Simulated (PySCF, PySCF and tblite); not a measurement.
A run on one conformer of C5H10AlB, numbered as in [BH2:1][C@H:2]1[CH2:3][CH:4]=[CH:5][AlH:6][CH2:7]1, from an ensemble study. The sound level was PBE0/pcSseg-1 on GFN2-xTB geometries.

Input:

```
{"job": {"xc": "PBE0", "basis": "MINI", "kind": "nmr", "pop": false}, "charge": 0, "multiplicity": 1}
B     -2.040914    -0.769865     0.588417
C     -0.548094    -0.372489     0.509414
C      0.425140    -1.195817    -0.323816
C      1.813157    -0.637132    -0.456257
C      2.163987     0.637305    -0.234893
Al     0.690736     1.898454     0.069958
C     -1.046160     0.954203    -0.191328
H     -2.674313    -0.502471     1.538125
H     -2.542118    -1.335908    -0.306950
H     -0.055742    -0.115687     1.459843
H      0.016360    -1.349211    -1.327068
H      0.505084    -2.189024     0.130879
H      2.553354    -1.381238    -0.747659
H      3.221368     0.874871    -0.359384
H      0.798580     3.375747     0.499316
H     -1.900014     1.384455     0.349220
H     -1.387409     0.735838    -1.207728
```

Command: OMP_NUM_THREADS=1 python ens_run.py task.json out

Output:

```
coarse grid: 14344 points
cycle   1  E = -460.2122408876  dE =  7.526e-01  |g| = 2.847e-01  |ddm| = 6.205e+00
cycle   2  E = -460.2070296843  dE =  5.211e-03  |g| = 3.332e-01  |ddm| = 1.142e+00
cycle   3  E = -460.2434422977  dE = -3.641e-02  |g| = 6.170e-02  |ddm| = 5.939e-01
cycle   4  E = -460.2446736704  dE = -1.231e-03  |g| = 2.025e-02  |ddm| = 1.211e-01
cycle   5  E = -460.2448038048  dE = -1.301e-04  |g| = 4.886e-03  |ddm| = 3.885e-02
cycle   6  E = -460.2448131256  dE = -9.321e-06  |g| = 1.261e-03  |ddm| = 1.155e-02
final grid: 132864 points
cycle   7  E = -460.2578404758  dE = -1.056e-05  |g| = 5.173e-03  |ddm| = 2.324e-02
cycle   8  E = -460.2578384435  dE =  2.032e-06  |g| = 5.776e-03  |ddm| = 1.964e-02
cycle   9  E = -460.2578499493  dE = -1.151e-05  |g| = 5.030e-04  |ddm| = 1.048e-02
cycle  10  E = -460.2578500358  dE = -8.650e-08  |g| = 1.311e-04  |ddm| = 1.047e-03
cycle  11  E = -460.2578500409  dE = -5.126e-09  |g| = 4.920e-05  |ddm| = 2.605e-04
cycle  12  E = -460.2578500417  dE = -8.027e-10  |g| = 9.629e-06  |ddm| = 8.545e-05
converged SCF energy = -460.2578500417

GIAO shielding tensors (ppm)
atom      isotropic    diamagn.    paramagn.     s11        s22        s33       span
  0 B      110.799     192.960     -82.161     71.858     96.412    164.127     92.269
  1 C      196.688     225.623     -28.936    187.009    196.285    206.769     19.761
  2 C      185.739     231.510     -45.771    175.234    189.328    192.655     17.420
  3 C       91.007     240.832    -149.825     -6.157     84.222    194.957    201.114
  4 C      105.578     243.610    -138.032     14.286     79.408    223.041    208.755
  5 Al     548.668     783.831    -235.163    512.186    546.647    587.171     74.984
  6 C      247.343     233.686      13.657    204.058    238.359    299.612     95.554
  7 H       25.529      30.128      -4.599     22.367     24.249     29.970      7.603
  8 H       25.553      29.302      -3.749     22.039     25.009     29.612      7.574
  9 H       29.492      24.661       4.831     25.789     26.497     36.189     10.400
 10 H       28.877      25.025       3.852     23.407     27.612     35.611     12.203
 11 H       27.657      27.349       0.308     20.092     26.039     36.841     16.749
 12 H       22.802      28.297      -5.495     19.495     23.586     25.324      5.829
 13 H       23.651      28.773      -5.122     22.433     22.944     25.575      3.142
 14 H       26.435      27.786      -1.351     23.164     23.830     32.312      9.149
 15 H       31.644      27.801       3.843     24.104     28.646     42.181     18.077
 16 H       32.178      25.222       6.956     26.031     27.753     42.750     16.719
```

**Question.** What is wrong with this calculation?

**Answer.** The setting at fault: minimal or split-valence basis without polarisation functions. Self-consistency was reached.

Timing (17 atoms), wall time on one thread of Arm Neoverse V1: PBE0/MINI NMR shielding in PySCF, 4.3 s. The hosts were shared, so the times are rough.
